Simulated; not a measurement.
Values are calculated unless marked as measured or tabulated.
The nobelium ion No2+ inside a hard spherical wall (all orbitals vanish at R), configuration held at [Rn] 5f14 and not refilled when levels cross. Code: a radial shooting solver on a logarithmic mesh with Libxc functionals. Model: scalar-relativistic Kohn-Sham, PBE, spin-polarised, spherical densities, point nucleus. Eigenvalues in eV for spin up, with the zero of energy where the potential of the charges vanishes at infinity; a dash marks a level that is unbound or too diffuse for the functional's potential to be trusted. A positive occupied level is held by the wall or, in an anion where self-interaction has pushed it up, behind a barrier. The pressure on the wall is -dE/dV.

R (bohr)  E (hartree)  kinetic (hartree)    e(5d)    e(6s)    e(6p)    e(5f)  e(7s, empty)  e(6d, empty)  pressure (GPa)
free      -36591.7646          45545.780  -161.63  -79.257  -40.755  -20.928       -16.158       -12.900               0
12        -36591.7646          45545.780  -161.63  -79.257  -40.755  -20.928       -16.158       -12.899        < 0.0001
10        -36591.7646          45545.780  -161.63  -79.257  -40.755  -20.928       -16.157       -12.899        < 0.0001
8         -36591.7646          45545.780  -161.63  -79.257  -40.754  -20.928       -16.142       -12.887        0.000332
7         -36591.7646          45545.780  -161.63  -79.254  -40.752  -20.925       -16.079       -12.847         0.00412
6         -36591.7643          45545.784  -161.61  -79.237  -40.738  -20.906       -15.799       -12.690          0.0560
4         -36591.7185          45546.182  -160.55  -78.364  -39.930  -19.924        -9.911        -9.775            17.0
3.5       -36591.6001          45547.070  -158.87  -77.014  -38.562  -18.374        -3.248        -6.538            80.5
3         -36591.1610          45549.947  -154.70  -73.698  -34.868  -14.496        11.592         0.668             413
2         -36582.0852          45595.053  -118.65  -41.051    8.015   20.730        142.67        66.695           16900
1.5       -36543.7418          45754.475  -49.060   52.582   133.32   97.477        442.48        231.53          174000

Timing: 11 timed runs behind this needed 0.33 to 0.46 s of wall time each (median 0.41 s), on one thread (processor not recorded).
